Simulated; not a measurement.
`CO[SiH](Cl)C#N` and `CO[SiH]([SiH3])Cl` differ in one atom or group.

PBE0-D4/def2-TZVP geometries, multiplicity 1. Each molecule was computed in one conformer, which needn't be the lowest.

```tsv
property	`CO[SiH](Cl)C#N`
size of the dipole moment (B3LYP/def2-TZVPP) / D	2.90
HOMO–LUMO gap (PBE/def2-TZVPP) / eV	5.80
HOMO–LUMO gap (B3LYP/def2-TZVPP) / eV	7.89
zero-point energy (PBE0-D4/def2-TZVP) / kJ/mol	163.4
LUMO energy (B3LYP/def2-TZVPP) / eV	-1.18
ideal-gas entropy at 298 K and 1 bar (rigid rotor, harmonic PBE0-D4/def2-TZVP) / J/(mol·K)	376
```

**Question.** What does the change do to each property? (An estimate is asked.)

**Answer.** The calculation gave: 
```
                                                                                  property  `CO[SiH]([SiH3])Cl`  shift
                                          size of the dipole moment (B3LYP/def2-TZVPP) / D                 1.42  -1.48
                                                       HOMO–LUMO gap (PBE/def2-TZVPP) / eV                 5.83   0.03
                                                     HOMO–LUMO gap (B3LYP/def2-TZVPP) / eV                 7.56  -0.33
                                            zero-point energy (PBE0-D4/def2-TZVP) / kJ/mol                205.1   41.7
                                                       LUMO energy (B3LYP/def2-TZVPP) / eV                -0.33   0.85
ideal-gas entropy at 298 K and 1 bar (rigid rotor, harmonic PBE0-D4/def2-TZVP) / J/(mol·K)                  392     16
```

With PBE0 the HOMO rises by 1.24 eV and the LUMO rises by 0.82 eV, so the gap narrows by about 0.42 eV. PBE moves the HOMO by 0.88 eV and ωB97M-V by 1.54 eV. The zero-point energy changes by 41.7 kJ/mol with +6 modes. Dipoles are sizes alone; their direction can turn.

B3LYP here is the variant with VWN-RPA as its local correlation; programs differ in this.

Positive LUMOs are unbound, so they and the gaps depend on the basis.

Wall times of runs on species here (10 to 12 atoms): PBE0-D4/def2-TZVPP single point (2 runs), 3.9 s each; B97M-V/def2-TZVPP single point (2 runs), 12 s each; wB97M-V/def2-TZVPP single point (2 runs), 14 s each; PBE0-D4/def2-TZVP relaxation (2 runs), 51 to 60 s each; PBE0-D4/def2-TZVP vibrational analysis (2 runs), 3 to 3.2 min each. They ran on 4 threads of Arm Neoverse V1 or Arm Neoverse V2. The hosts were shared with other jobs. The program was a development build.
